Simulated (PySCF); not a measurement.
Isomers of C7H10O, from PBE0-D3(BJ)/def2-SVP geometry optimisation, gas phase in PySCF. One conformer each, no zero-point energy, no frequencies.

Question: Which isomer lies lowest at this level?
A. `[O:1]=[C:2]([CH:3]1[CH2:4][CH2:5]1)[CH:6]1[CH2:7][CH2:8]1` with O1–C2–C3–C4 31°, O1–C2–C6–C7 -35°: A = 5637, B = 1188, C = 1156 MHz, dipole 2.56 D
B. `[CH2:1]=[CH:2][C@H:3]1[CH2:4]/[C:5](=[CH:6]\[CH3:7])[O:8]1` with C1–C2–C3–C4 127°: A = 7323, B = 984.7, C = 931.4 MHz, dipole 2.06 D
C. `[CH3:1][O:2][C:3]1=[CH:4][CH2:5][CH2:6][CH:7]=[CH:8]1` with C1–O2–C3–C4 -1°, C3–C4–C5–C6 32°, C4–C5–C6–C7 -44°, C5–C6–C7–C8 31°, O2–C3–C8–C7 167° (2-methoxy-1,3-cyclohexadiene): A = 4522, B = 1497, C = 1169 MHz, dipole 0.94 D
D. `[CH3:1][CH2:2][CH2:3][c:4]1[cH:5][cH:6][o:7][cH:8]1` with C1–C2–C3–C4 -62°, C2–C3–C4–C5 -64°: A = 4403, B = 1272, C = 1225 MHz, dipole 0.81 D
E. `O=C1[C@H]2CC[C@@H]1CC2`: A = 2792, B = 2318, C = 2146 MHz, dipole 2.82 D

Answer: E. That is `O=C1[C@H]2CC[C@@H]1CC2`, 11.1 kcal/mol below the next.

```
                SMILES                                               mapped SMILES      E (Eh)  relative (kcal/mol)  relative (kJ/mol)  dipole (D)
O=C1[C@H]2CC[C@@H]1CC2  [O:1]=[C:2]1[C@H:3]2[CH2:4][CH2:5][C@@H:6]1[CH2:7][CH2:8]2  -347.34185                  0.0                0.0        2.82
            CCCc1ccoc1         [CH3:1][CH2:2][CH2:3][c:4]1[cH:5][cH:6][o:7][cH:8]1  -347.32419                 11.1               46.4        0.81
          COC1=CCCC=C1       [CH3:1][O:2][C:3]1=[CH:4][CH2:5][CH2:6][CH:7]=[CH:8]1  -347.29996                 26.3              110.0        0.94
       O=C(C1CC1)C1CC1   [O:1]=[C:2]([CH:3]1[CH2:4][CH2:5]1)[CH:6]1[CH2:7][CH2:8]1  -347.29460                 29.6              124.0        2.56
  C=C[C@H]1C/C(=C\C)O1  [CH2:1]=[CH:2][C@H:3]1[CH2:4]/[C:5](=[CH:6]\[CH3:7])[O:8]1  -347.26444                 48.6              203.2        2.06
```

As drawn, the lowest has a C=O bond, which the highest lacks; the highest has a four-membered ring and a C=C bond outside aromatic rings, which the lowest lacks.

Timing: 5 timed runs behind this (PBE0-D3(BJ)/def2-SVP geometry optimisation; inputs of 18 atoms) took 34 s to 1.7 min of wall time each (median 67 s), on one thread of Arm Neoverse V2 (where recorded). Some hosts were shared with other jobs.
